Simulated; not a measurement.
Sn33+, configuration [He] 2s2 2p5.5 3s2 3p5 4f0.5 (fractional occupations, a model configuration).

Calculated with a radial shooting solver on a logarithmic mesh with Libxc functionals: scalar-relativistic Kohn-Sham, PBE, spin-polarised, spherical densities, point nucleus; open shells are filled with parallel spins first (spin-orbit coupling, left out, can overturn this in heavy ions).

Energy parts (eV):
total: -143045.726
kinetic: 150344.389
electron-nucleus: -312963.716
Hartree: 22386.259
exchange-correlation: -2812.658

Orbitals (lengths in bohr, moments of r in powers of bohr; <r^-3> diverges for s and p1/2):
orbital  occ.  eigenvalue (eV)      <r^4>  <r^-3>     <r^2>  <1/r>
1s up       1        -30887.48  3.400e-06       -  0.001142  53.09
1s down     1        -30881.20  3.398e-06       -  0.001142  53.10
2s up       1        -6161.856  0.0005497       -   0.01800  12.30
2s down     1        -6153.735  0.0005500       -   0.01801  12.29
2p up       3        -5736.185  0.0003884    4832   0.01412  11.80
2p down   2.5        -5726.125  0.0003891    4826   0.01413  11.79
3s up       1        -2298.853    0.01646       -    0.1060  4.875
3s down     1        -2290.574    0.01650       -    0.1062  4.872
3p up       3        -2162.350    0.01560    1169    0.1014  4.698
3p down     2        -2153.889    0.01566    1169    0.1015  4.696
4f up     0.5        -997.4355     0.1167   18.51    0.2789  2.272
4f down     0        -991.4040     0.1172   18.41    0.2797  2.268

The highest occupied level is 4f up at -997.44 eV. The density falls to 0.001 e/bohr^3 at r = 1.10 bohr. Spin moment in Bohr magnetons: 2. Summed over all electrons, <r^2> = 0.9748 bohr^2, which gives a Langevin (diamagnetic) susceptibility term of -0.772 x 10^-6 cm^3/mol.

Timing: the run behind this needed 0.18 s (wall time) on one thread (processor not recorded).
